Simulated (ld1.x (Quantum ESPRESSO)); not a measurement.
## Building the TM potential for silver (PBE, scalar-relativistic).

The input file (ld1.x (Quantum ESPRESSO) 7.5):

```
&input
   title='Ag', zed=47., rel=1, dft='PBE', iswitch=3,
   config='[Kr] 4d10 5s1 5p0',
   nld=3, rlderiv=2.90, eminld=-6.0, emaxld=5.0, deld=0.02
 /
 &inputp
   pseudotype=2, tm=.true., lloc=0,
   nlcc=.false.,
   file_pseudopw='Ag.UPF', file_wfcaegen='ae.wfc', file_wfcncgen='nc.wfc', file_beta='beta', file_chi='chi'
 /
3
4P  2  1   6.00   0.00  1.05  1.05  0.0
4D  3  2  10.00   0.00  2.00  2.00  0.0
5S  1  0   1.00   0.00  2.65  2.65  0.0
 &test
   configts(1)='4p6 4d10 5s1 5p0'
 /
```

Command:

```bash
ld1.x < Ag.in > Ag.out
```

Resulting log (shortened: banner, matrices, multipoles, cross overlaps and the repeated all-electron block are left out):

```
Program LD1 v.7.5
     --------------------------- All-electron run ----------------------------

     Ag
     scalar relativistic calculation

     atomic number is 47.00
     dft =PBE   lsd =0 sic =0 latt =0  beta=0.20 tr2=1.0E-14
     Exchange-correlation= PBE
                           (   1   4   3   4   0   0   0)
     mesh =1237 r(mesh) =  99.46963 a.u. xmin = -7.00 dx = 0.01250
     1 Ry =  13.60569312 eV, c = 137.03599908

     n l     nl                  e(Ry)          e(Ha)          e(eV)
     1 0     1S 1( 2.00)     -1861.7536      -930.8768    -25330.4483
     2 0     2S 1( 2.00)      -274.1154      -137.0577     -3729.5296
     2 1     2P 1( 6.00)      -245.8688      -122.9344     -3345.2153
     3 0     3S 1( 2.00)       -50.2523       -25.1262      -683.7174
     3 1     3P 1( 6.00)       -40.9750       -20.4875      -557.4932
     4 0     4S 1( 2.00)        -6.9861        -3.4931       -95.0511
     4 1     4P 1( 6.00)        -4.3046        -2.1523       -58.5668
     3 2     3D 1(10.00)       -26.3476       -13.1738      -358.4778
     4 2     4D 1(10.00)        -0.5471        -0.2735        -7.4433
     5 0     5S 1( 1.00)        -0.3237        -0.1619        -4.4046
     5 1     5P 1( 0.00)        -0.0541        -0.0271        -0.7367

     final scf error:  5.7E-15 reached in  29 iterations

     Etot =  -10632.075544 Ry,   -5316.037772 Ha, -144656.757108 eV

     Ekin =   11045.682223 Ry,    5522.841111 Ha,  150284.162659 eV
     Encl =  -25700.050737 Ry,  -12850.025369 Ha, -349667.003579 eV
     Eh   =    4320.465290 Ry,    2160.232645 Ha,   58782.924888 eV
     Exc  =    -298.172319 Ry,    -149.086160 Ha,   -4056.841075 eV

     normalization and overlap integrals

     s(1S/1S) =  1.000000  <r> =   0.0311  <r2> =    0.0013  r(max) =   0.0202
     s(2S/2S) =  1.000000  <r> =   0.1349  <r2> =    0.0215  r(max) =   0.1136
     s(2P/2P) =  1.000000  <r> =   0.1177  <r2> =    0.0169  r(max) =   0.0907
     s(3S/3S) =  1.000000  <r> =   0.3685  <r2> =    0.1553  r(max) =   0.3328
     s(3P/3P) =  1.000000  <r> =   0.3676  <r2> =    0.1569  r(max) =   0.3246
     s(4S/4S) =  1.000000  <r> =   0.9120  <r2> =    0.9431  r(max) =   0.8186
     s(4P/4P) =  1.000000  <r> =   1.0010  <r2> =    1.1499  r(max) =   0.8714
     s(3D/3D) =  1.000000  <r> =   0.3458  <r2> =    0.1425  r(max) =   0.2725
     s(4D/4D) =  1.000000  <r> =   1.4179  <r2> =    2.5077  r(max) =   1.0381
     s(5S/5S) =  1.000000  <r> =   3.1661  <r2> =   11.7172  r(max) =   2.4902
     s(5P/5P) =  1.000000  <r> =   5.3534  <r2> =   35.0967  r(max) =   3.8569

     ------------------------ End of All-electron run ------------------------

     --------------------- Generating NC pseudopotential ---------------------

      Generating local pot.: lloc=0, matching radius rcloc =   2.6500

      Wfc   4P  rcut= 1.051  Using Troullier-Martins method

      Wfc   4D  rcut= 2.013  Using Troullier-Martins method

     ------------------- End of pseudopotential generation -------------------

     Computing logarithmic derivative in   2.91136

       Warning: n=2, l=1 expected 0 nodes, found 1
       Setting wfc to zero for this iteration
       (This warning will only be printed once per wavefunction)

     Message from routine run_pseudo:
     Warning: convergence not achieved
     Computing logarithmic derivative in   2.91136
     Computing the partial wave expansion
       no projector for channel:   0
     R is outside the sphere for l=    1 j= 0.00
     R is outside the sphere for l=    2 j= 0.00

     ---------------------- Testing the pseudopotential ----------------------

     Ag
     scalar relativistic calculation

     atomic number is 47.00   valence charge is 17.00
     dft =PBE   lsd =0 sic =0 latt =0  beta=0.20 tr2=1.0E-14
     mesh =1237 r(mesh) =  99.46963 xmin = -7.00 dx = 0.01250

     n l     nl             e AE (Ry)        e PS (Ry)    De AE-PS (Ry)
     2 1     4P   1( 6.00)       -4.30458       -4.30468        0.00010
     3 2     4D   1(10.00)       -0.54707       -0.54707        0.00000
     1 0     5S   1( 1.00)       -0.32373       -0.32374        0.00000
     3 1     5P   1( 0.00)       -0.05415       -0.03274       -0.02141  !

     eps = 2.3E-11  iter =201

     Etot =  -10632.075544 Ry,   -5316.037772 Ha, -144656.757108 eV
     Etotps =  -220.468187 Ry,    -110.234093 Ha,   -2999.622490 eV

     Ekin =      97.607682 Ry,      48.803841 Ha,    1328.020172 eV
     Encl =    -348.385682 Ry,    -174.192841 Ha,   -4740.028683 eV
     Ehrt =     195.829679 Ry,      97.914840 Ha,    2664.398519 eV
     Ecxc =     -23.212198 Ry,     -11.606099 Ha,    -315.818038 eV
     Epseu=    -142.307668 Ry,     -71.153834 Ha,   -1936.194460 eV

     ---------------------- End of pseudopotential test ----------------------
```

Generation and configuration tests took about 8.9 s on one core of a shared server CPU.

Transferability test of the new file with ld1.x, input:

```
&input
   title='Ag', zed=47., rel=1, dft='PBE', iswitch=2,
   config='[Kr] 4d10 5s1 5p0'
 /
 &test
   file_pseudo='Ag.UPF', nconf=8,
   configts(1)='4p6 4d10 5s1 5p0',
   configts(2)='4p6 4d10 5s0 5p0',
   configts(3)='4p6 4d9 5s0 5p0',
   configts(4)='4p6 4d8 5s0 5p0',
   configts(5)='4p5 4d10 5s1 5p0',
   configts(6)='4p6 4d10 5s0 5p1',
   configts(7)='4p6 4d10 5s0.5 5p0',
   configts(8)='4p6 4d7 5s0 5p0'
 /
```

```bash
ld1.x < Ag.test.in > Ag.test.out
```

Pseudopotential blocks of its output, shortened (energy terms left out; the distinct warnings before each block abridged to one line each):

```
     Warning: convergence not achieved
     Warning: n=2, l=1 expected 0 nodes, found 1
     ---------------------- Testing the pseudopotential ----------------------

     n l     nl             e AE (Ry)        e PS (Ry)    De AE-PS (Ry)
     2 1     4P   1( 6.00)       -4.30458       -4.30468        0.00010
     3 2     4D   1(10.00)       -0.54707       -0.54707        0.00000
     1 0     5S   1( 1.00)       -0.32373       -0.32374        0.00000
     3 1     5P   1( 0.00)       -0.05415       -0.03274       -0.02141  !

     eps = 4.4E-11  iter =201

     Etot =  -10632.075544 Ry,   -5316.037772 Ha, -144656.757108 eV
     Etotps =  -220.468187 Ry,    -110.234093 Ha,   -2999.622490 eV

     ---------------------- End of pseudopotential test ----------------------

          ---------------------- Testing the pseudopotential ----------------------

     n l     nl             e AE (Ry)        e PS (Ry)    De AE-PS (Ry)
     2 1     4P   1( 6.00)       -4.91145       -4.90767       -0.00378
     3 2     4D   1(10.00)       -1.14941       -1.14863       -0.00079
     1 0     5S   1( 0.00)       -0.82952       -0.83065        0.00113
     3 1     5P   1( 0.00)       -0.46274       -0.40163       -0.06111  !

     eps = 1.7E-16  iter = 10

     Etot =  -10631.505396 Ry,   -5315.752698 Ha, -144648.999850 eV
     Etotps =  -219.897504 Ry,    -109.948752 Ha,   -2991.857960 eV
     dEtot_ae =       0.570148 Ry
     dEtot_ps =       0.570682 Ry,   Delta E=      -0.000535 Ry

     ---------------------- End of pseudopotential test ----------------------

          ---------------------- Testing the pseudopotential ----------------------

     n l     nl             e AE (Ry)        e PS (Ry)    De AE-PS (Ry)
     2 1     4P   1( 6.00)       -5.95168       -5.97315        0.02148  !
     3 2     4D   1( 9.00)       -2.12347       -2.13706        0.01359  !
     1 0     5S   1( 0.00)       -1.52825       -1.53242        0.00417
     3 1     5P   1( 0.00)       -1.05448       -0.93091       -0.12358  !

     eps = 1.8E-15  iter =  9

     Etot =  -10629.880051 Ry,   -5314.940025 Ha, -144626.885902 eV
     Etotps =  -218.266229 Ry,    -109.133114 Ha,   -2969.663329 eV
     dEtot_ae =       2.195493 Ry
     dEtot_ps =       2.201958 Ry,   Delta E=      -0.006465 Ry

     ---------------------- End of pseudopotential test ----------------------

          ---------------------- Testing the pseudopotential ----------------------

     n l     nl             e AE (Ry)        e PS (Ry)    De AE-PS (Ry)
     2 1     4P   1( 6.00)       -7.11735       -7.17126        0.05391  !
     3 2     4D   1( 8.00)       -3.21492       -3.24687        0.03195  !
     1 0     5S   1( 0.00)       -2.31048       -2.32547        0.01499  !
     3 1     5P   1( 0.00)       -1.74292       -1.54263       -0.20028  !

     eps = 5.5E-15  iter = 10

     Etot =  -10627.219911 Ry,   -5313.609956 Ha, -144590.692866 eV
     Etotps =  -215.583068 Ry,    -107.791534 Ha,   -2933.157066 eV
     dEtot_ae =       4.855632 Ry
     dEtot_ps =       4.885119 Ry,   Delta E=      -0.029486 Ry

     ---------------------- End of pseudopotential test ----------------------

          ---------------------- Testing the pseudopotential ----------------------

     n l     nl             e AE (Ry)        e PS (Ry)    De AE-PS (Ry)
     2 1     4P   1( 5.00)       -5.32432       -5.37066        0.04635  !
     3 2     4D   1(10.00)       -1.47791       -1.49945        0.02154  !
     1 0     5S   1( 1.00)       -0.94656       -0.94405       -0.00251
     3 1     5P   1( 0.00)       -0.53977       -0.45832       -0.08145  !

     eps = 6.4E-15  iter = 54

     Etot =  -10627.280108 Ry,   -5313.640054 Ha, -144591.511885 eV
     Etotps =  -215.647862 Ry,    -107.823931 Ha,   -2934.038639 eV
     dEtot_ae =       4.795435 Ry
     dEtot_ps =       4.820324 Ry,   Delta E=      -0.024889 Ry

     ---------------------- End of pseudopotential test ----------------------

          ---------------------- Testing the pseudopotential ----------------------

     n l     nl             e AE (Ry)        e PS (Ry)    De AE-PS (Ry)
     2 1     4P   1( 6.00)       -4.45436       -4.49977        0.04542  !
     3 2     4D   1(10.00)       -0.69327       -0.74005        0.04678  !
     1 0     5S   1( 0.00)       -0.42303       -0.45686        0.03383  !
     3 1     5P   1( 1.00)       -0.12424       -0.11550       -0.00874  !

     eps = 5.8E-15  iter = 21

     Etot =  -10631.791410 Ry,   -5315.895705 Ha, -144652.891267 eV
     Etotps =  -220.152306 Ry,    -110.076153 Ha,   -2995.324709 eV
     dEtot_ae =       0.284134 Ry
     dEtot_ps =       0.315881 Ry,   Delta E=      -0.031747 Ry

     ---------------------- End of pseudopotential test ----------------------

          Warning: convergence not achieved
     ---------------------- Testing the pseudopotential ----------------------

     n l     nl             e AE (Ry)        e PS (Ry)    De AE-PS (Ry)
     2 1     4P   1( 6.00)       -4.59451       -4.59255       -0.00196
     3 2     4D   1(10.00)       -0.83550       -0.83491       -0.00059
     1 0     5S   1( 0.50)       -0.56705       -0.56741        0.00036
     3 1     5P   1( 0.00)       -0.24582       -0.20507       -0.04075  !

     eps = 1.8E-10  iter =201

     Etot =  -10631.853820 Ry,   -5315.926910 Ha, -144653.740399 eV
     Etotps =  -220.246340 Ry,    -110.123170 Ha,   -2996.604118 eV
     dEtot_ae =       0.221724 Ry
     dEtot_ps =       0.221846 Ry,   Delta E=      -0.000122 Ry

     ---------------------- End of pseudopotential test ----------------------

          Warning: n=3, l=2 expected 0 nodes, found 1
     ---------------------- Testing the pseudopotential ----------------------

     n l     nl             e AE (Ry)        e PS (Ry)    De AE-PS (Ry)
     2 1     4P   1( 6.00)       -8.38385       -8.47004        0.08619  !
     3 2     4D   1( 7.00)       -4.40306       -4.45070        0.04764  !
     1 0     5S   1( 0.00)       -3.16250       -3.19960        0.03710  !
     3 1     5P   1( 0.00)       -2.50954       -2.21715       -0.29239  !

     eps = 7.3E-15  iter =  9

     Etot =  -10623.418864 Ry,   -5311.709432 Ha, -144538.976976 eV
     Etotps =  -211.741214 Ry,    -105.870607 Ha,   -2880.885974 eV
     dEtot_ae =       8.656680 Ry
     dEtot_ps =       8.726973 Ry,   Delta E=      -0.070293 Ry

     ---------------------- End of pseudopotential test ----------------------
```
